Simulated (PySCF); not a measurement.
Choosing a molecule for a target property.

All species are isolated and taken at one optimised geometry, non-relativistic unless stated; the electronic structure was computed with PySCF and density fitting.

The conformers computed, where there is a choice (atom-mapped SMILES and torsion angles):
- `[CH3:1][CH2:2][O:3][C:4]([SiH3:5])([SiH3:6])[SiH3:7]`: C1–C2–O3–C4 180°, C2–O3–C4–Si5 180°
- `[CH2:1]=[CH:2][c:3]1[cH:4][cH:5][n:6][n:7]1[CH2:8][CH3:9]`: C1–C2–C3–C4 8°, N6–N7–C8–C9 -98°
- `[CH3:1][C@@H:2]([CH2:3][C:4]([F:5])([F:6])[F:7])[C:8](=[O:9])[Cl:10]`: C1–C2–C3–C4 -161°, C2–C3–C4–F5 -178°, C1–C2–C8–O9 -94°
- `[CH3:1][C:2]1=[CH:3][P@:4]1(=[O:5])[CH:6]([CH3:7])[CH3:8]`: C3–P4–C6–C7 -147°
- `[CH:1]#[C:2][C:3](=[CH2:4])[Si@:5]1([PH2:6])[CH2:7][CH2:8][O:9]1`: C2–C3–Si5–P6 38°, H–P6–Si5–C3 -35°, H–P6–Si5–C3 58°
- `[F:1][C:2]([F:3])([F:4])[O:5][C:6]1([CH2:7][Cl:8])[CH2:9][CH2:10]1`: F1–C2–O5–C6 -75°, C2–O5–C6–C7 71°, O5–C6–C7–Cl8 67°
- `[CH3:1][N:2]([CH3:3])[c:4]1[cH:5][cH:6][cH:7][cH:8][n:9]1`: C1–N2–C4–C5 1°
- `[CH:1]#[C:2][C:3]#[C:4][CH2:5][Si@H:6]([PH2:7])[O:8][CH3:9]`: C4–C5–Si6–P7 164°, C5–Si6–O8–C9 -59°, H–P7–Si6–C5 67°, H–P7–Si6–C5 160°

(1) Wanted: HOMO–LUMO gap between 5.4 eV and 5.7 eV (PBE0/pcSseg-1) and dipole moment below 4 D (PBE0/pcSseg-1), at GFN2-xTB geometries. Which candidate meets both?
A. `CC([P@]1(=O)C(=C1)C)C`
B. `C[C@@H](CC(F)(F)F)C(=O)Cl`
C. `C=Cc1ccnn1CC`
D. `C#CC(=C)[Si@]1(P)CCO1`
E. `CCOC([SiH3])([SiH3])[SiH3]`
F. `CN(C)c1ccccn1`
G. `FC(OC1(CC1)CCl)(F)F`

(2) Wanted: HOMO energy below -7.2 eV (PBE0/pcSseg-1) and smallest rotational constant below 0.66 GHz (GFN2-xTB), at GFN2-xTB geometries. Which candidate meets both?
A. `C#CC(=C)[Si@]1(P)CCO1`
B. `C[C@@H](CC(F)(F)F)C(=O)Cl`
C. `[SiH3]C([SiH3])(OCC)[SiH3]`
D. `P[Si@H](OC)CC#CC#C`

Answers

(1) C. Computed values:
```csv
species,HOMO–LUMO gap,dipole moment
CN(C)c1ccccn1,5.34 eV,2.00 D
C=Cc1ccnn1CC,5.55 eV,2.16 D
C#CC(=C)[Si@]1(P)CCO1,5.88 eV,1.69 D
CC([P@]1(=O)C(=C1)C)C,6.73 eV,4.11 D
CCOC([SiH3])([SiH3])[SiH3],7.31 eV,1.00 D
C[C@@H](CC(F)(F)F)C(=O)Cl,7.53 eV,3.64 D
FC(OC1(CC1)CCl)(F)F,9.17 eV,3.47 D
```

(2) B. Computed values:
| species | HOMO energy | smallest rotational constant |
| --- | --- | --- |
| C[C@@H](CC(F)(F)F)C(=O)Cl | -8.77 eV | 0.624 GHz |
| C#CC(=C)[Si@]1(P)CCO1 | -7.29 eV | 0.706 GHz |
| [SiH3]C([SiH3])(OCC)[SiH3] | -7.12 eV | 0.970 GHz |
| P[Si@H](OC)CC#CC#C | -6.99 eV | 0.430 GHz |

Run times: 8 timed runs behind this (PBE0/pcSseg-1 NMR shielding; inputs of 16 to 21 atoms) took 29 s to 3 min of wall time each (median 60 s), on one thread of various AMD EPYC, Arm Neoverse and Intel Xeon processors (where recorded). Some hosts were shared with other jobs, which can slow a run.
